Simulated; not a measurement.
Consider the ligand exchange at the Si–N bond: `C[SiH2][NH][AlH2]` + `OB(O)[TeH]` → `C[SiH2][Te]B(O)O` + `[NH2][AlH2]`.

Program: an electronic-structure code. Geometries: PBE0-D4/def2-TZVP. ΔE: electronic, gas phase. CBS: MP2 limit from def2 TZ/QZ plus the TZ coupled-cluster correction, frozen cores. This one scheme is used for every species. DFT in def2-TZVPP. B3LYP here is the variant with VWN-RPA as its local correlation; programs differ in this. def2 core potentials past Kr. For Te outer-core shells are correlated without core-valence functions, which leaves a few kJ/mol of doubt a bond. One conformer a species, not always the lowest.

Task: Is it downhill or uphill in electronic energy at CCSD(T)/CBS, and by how much? (Estimate.)

Result: The calculation gave: Downhill: ΔE = -3.9 kcal/mol.

Task: What do these levels give: PBE-D4, B3LYP-D4, ωB97X-V, ωB97M-V, PBE, r2SCAN, PBE0, B3LYP, SCS-MP2/def2-TZVPP, MP2/def2-QZVPP, HF/CBS(def2), MP2/CBS(def2)? (Best estimate.)

Result: Computed: PBE-D4 -5.1, B3LYP-D4 -3.0, ωB97X-V -3.1, ωB97M-V -2.9, PBE -4.5, r2SCAN -3.3, PBE0 -4.3, B3LYP -2.1, SCS-MP2/def2-TZVPP -2.8, MP2/def2-QZVPP -5.0, HF/CBS(def2) -0.4, MP2/CBS(def2) -5.7 kcal/mol.

Largest T1 diagnostic among the species: 0.012.

The D4 term adds −0.9 kcal/mol with B3LYP and −0.5 kcal/mol with PBE0; it sums over pairs of atoms, weighted by their polarisabilities, and B3LYP, whose exchange is more repulsive, gets the larger term. In def2-TZVPP, CCSD(T) changes the Hartree–Fock value by −1.7 kcal/mol (the triples alone add −0.4 kcal/mol) and MP2 changes it by −3.6 kcal/mol.

Wall times of runs on species here (6 to 13 atoms): PBE-D4/def2-TZVPP single point (4 runs), 1.7 to 2.5 s each on 2 to 4 threads, plus one NVIDIA H100 GPU for one of the runs; CCSD(T)/def2-QZVPP single point, 77 s on 2 threads. They ran on AMD EPYC 7R13 or Arm Neoverse V1 (where recorded). Some hosts and some GPUs were shared, and the program was a development build.
